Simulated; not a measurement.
A set of 12 reactions (group exchange), with CCSD(T)/CBS values in kJ/mol:

```
                                                                                            reaction      ΔE
                                                                 `NC1=CS1` + `CC` → `CCC1=CS1` + NH₃   -30.5
                                                 `C/C=[CH]/[AlH2]` + `BCl` → `[AlH2][BH]Cl` + `C=CC`    41.7
                                                 `ClBCl` + `O=CCC(F)(F)F` → `O=CCBCl` + `FC(F)(F)Cl`   128.9
                                          `[CH3][GaH][CH2]S` + `CCSCC` → `S[CH2][GaH2]` + `CCSC(C)C`    31.6
                                         `C=[C](Br)[AlH][CH3]` + `C#N` → `[CH3][AlH][C]#N` + `C=CBr`   -56.5
                                 `C[SiH](O)F` + `F/C=[CH]/[AlH2]` → `C/[C]([AlH2])=C\F` + `O[SiH2]F`    52.3
                                                         `CC(F)[TeH]` + SiH₄ → `[SiH3][TeH]` + `CCF`  -101.0
                                                 `CN(C)[SiH3]` + `CC1C=N1` → `CC1=NC1C` + `CN[SiH3]`   -61.1
                                                                       `OCF` + `BCl` → `OCBCl` + H–F   -55.7
`[NH2][Sc]([O][SiH3])[O][SiH3]` + `C[CH2][GeH3]` → `C[CH2][GeH2][SiH3]` + `[NH2][Sc]([OH])[O][SiH3]`    95.2
                                                 `CCCCC(C)(C)C` + `CC#CC` → `CC#CCCCC` + `CC(C)(C)C`    -4.2
                                                     `BC(Cl)I` + `CB(F)CCl` → `BCB(C)F` + `ClC(Cl)I`    30.8
```

Isolated molecules relaxed with PBE0-D4/def2-TZVP; ΔE leaves out vibrations. CBS: MP2 limit from def2 TZ/QZ plus the TZ coupled-cluster correction, frozen cores. This one scheme is used for every species. Double bonds are as drawn, so ΔE can hold a change between cis and trans. Functionals use def2-TZVPP. B3LYP here is the variant with VWN-RPA as its local correlation; programs differ in this. Elements past krypton have def2 core potentials. For Br, Ga, Ge, I, Sc, Te outer-core shells are correlated without core-valence functions, which leaves a few kJ/mol of doubt a bond. Scalar relativity is left out up to krypton. One conformer a species, not always the lowest. Close contacts that the SMILES don't draw, and that count in the energies: S···Ga 2.67 Å in `[CH3][GaH][CH2]S`; Ga···S 2.62 Å in `S[CH2][GaH2]`; I···B 2.47 Å in `BC(Cl)I`.

Give the mean, mean absolute and largest difference (level minus CCSD(T)/CBS, kJ/mol) for: PBE-D4, r2SCAN-D4, PBE0-D4, B3LYP-D4, ωB97X-V, B2PLYP, r2SCAN, MP2/def2-TZVPP, CCSD/def2-TZVPP, CCSD(T)/def2-TZVPP, SCS-MP2/def2-QZVPP, HF/CBS(def2), MP2/CBS(def2), CCSD/CBS(def2). (Best estimate.)

Computed: 
| level | mean | mean absolute | largest |
| --- | --- | --- | --- |
| PBE-D4 | -1.5 | 6.7 | -23.1 |
| r2SCAN-D4 | 0.8 | 4.7 | 16.0 |
| PBE0-D4 | -1.6 | 5.3 | 15.5 |
| B3LYP-D4 | 1.4 | 3.6 | 14.6 |
| ωB97X-V | 0.3 | 4.1 | 14.2 |
| B2PLYP | 1.7 | 4.3 | 13.5 |
| r2SCAN | 0.7 | 5.1 | 17.1 |
| MP2/def2-TZVPP | 1.1 | 2.2 | 11.0 |
| CCSD/def2-TZVPP | 1.1 | 2.2 | 10.0 |
| CCSD(T)/def2-TZVPP | 1.4 | 2.1 | 7.6 |
| SCS-MP2/def2-QZVPP | 1.1 | 3.2 | 10.8 |
| HF/CBS(def2) | 2.7 | 12.4 | 35.2 |
| MP2/CBS(def2) | -0.3 | 2.8 | 9.3 |
| CCSD/CBS(def2) | -0.3 | 1.9 | -3.8 |

The largest T1 diagnostic in the set is 0.015, for `[NH2][Sc]([OH])[O][SiH3]` (customary mark 0.02).

CCSD(T)/CBS is a level of theory with its own doubt, and the functionals carry their triple-zeta basis error, so these figures describe this set and don't rank the functionals.

Wall-clock times of runs on species here (2 to 26 atoms): PBE-D4/def2-TZVPP single point (47 runs), 0.2 to 15 s each on 2 to 6 threads, plus one NVIDIA H100 GPU for 7 of the runs; B3LYP-D4/def2-TZVPP single point (47 runs), 0.25 to 22 s each on 2 to 6 threads, plus one NVIDIA H100 GPU for 7 of the runs; wB97X-V/def2-TZVPP single point (47 runs), 0.4 to 14 s each on 2 to 6 threads, plus one NVIDIA H100 GPU for 7 of the runs; CCSD(T)/def2-QZVPP single point (9 runs), 0.75 s to 4.8 min each on 2 threads, plus one NVIDIA H100 GPU for 3 of the runs; PBE0-D4/def2-TZVP relaxation (47 runs), 0.76 to 68 s each on 2 to 6 threads, plus one NVIDIA H100 GPU for 7 of the runs; PBE0-D4/def2-TZVP vibrational analysis (36 runs), 1.2 s to 3.5 min each on 2 to 4 threads, plus one NVIDIA H100 GPU for 2 of the runs. They ran on various AMD EPYC, Arm Neoverse and Intel Xeon processors (where recorded). Some hosts and some GPUs were shared, and the program was a development build.
